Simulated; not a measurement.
A nudged elastic band was laid between two geometries of C$_{2}$H$_{4}$BN (8 atoms, charge 0, multiplicity 1).

Level of theory: RKS r2SCAN-D4/STO-3G.

```json
{
 "movable images": "5",
 "climbing image": "yes",
 "spring": "5.0 eV/Å²",
 "optimiser": "quadratic models (default)",
 "start path": "through a guess of the saddle point",
 "force threshold": "0.05 eV/Å",
 "iteration limit": "60",
 "end points": "relaxed"
}
```

Initial state:

```xyz
8
Properties=species:S:1:pos:R:3
C -0.724 1.276 -0.175
C 0.054 0.196 -0.133
B 1.134 -0.866 -0.295
N 0.052 -1.103 0.522
H -0.444 2.135 -0.788
H -1.658 1.348 0.390
H 2.123 -1.330 -0.699
H -0.537 -1.656 1.180
```

Final state:

```xyz
8
Properties=species:S:1:pos:R:3
C -0.525 1.129 -0.229
C 0.354 0.116 -0.286
B 1.128 -2.229 0.395
N 0.218 -1.128 0.427
H -0.357 2.044 -0.799
H -1.431 1.074 0.382
H 1.266 0.164 -0.899
H -0.653 -1.170 1.010
```

Which bonds break or form, and what moves?

Bonds broken: C2–B3, B3–H7. Bonds formed: C2–H7.

What energy profile does the band end with?

It converged. The highest image is number 3 of 0 to 6, 85.0 kcal/mol above the first end and 30.7 kcal/mol above the last; the last end lies 54.3 kcal/mol above the first. Neighbouring images differ by up to 2.1 eV, so the band resolves the path poorly. A vibrational analysis at the climbing image gives one clearly imaginary mode, 1056i cm⁻¹: a first-order saddle point. The orbitals stay closed-shell, which can raise the energy where a bond breaks towards radicals; this wasn't checked here. Limits of this set-up: minimal basis.

```tsv
image	path coordinate (Å)	energy (kcal/mol)	C2–B3 (Å)	B3–H7 (Å)	C2–H7 (Å)
0	0.00	0.0	1.52	1.16	2.63
1	0.55	9.3	1.49	1.14	2.42
2	1.10	57.2	1.62	1.13	2.00
3	1.66	85.0	1.94	1.28	1.57
4	2.13	70.1	2.11	1.75	1.18
5	2.60	57.4	2.36	2.31	1.10
6	3.08	54.3	2.56	2.72	1.10
```

What is the geometry of the highest image?


```xyz
8
Properties=species:S:1:pos:R:3
C -0.587 1.188 -0.219
C 0.109 0.064 -0.102
B 1.309 -1.462 -0.108
N 0.083 -1.170 0.536
H -0.242 2.008 -0.855
H -1.535 1.342 0.313
H 1.464 -0.370 -0.757
H -0.600 -1.599 1.192
```

The run took 78 s on 1 thread of Arm Neoverse V2, on a shared host, peak memory 0.098 GiB.
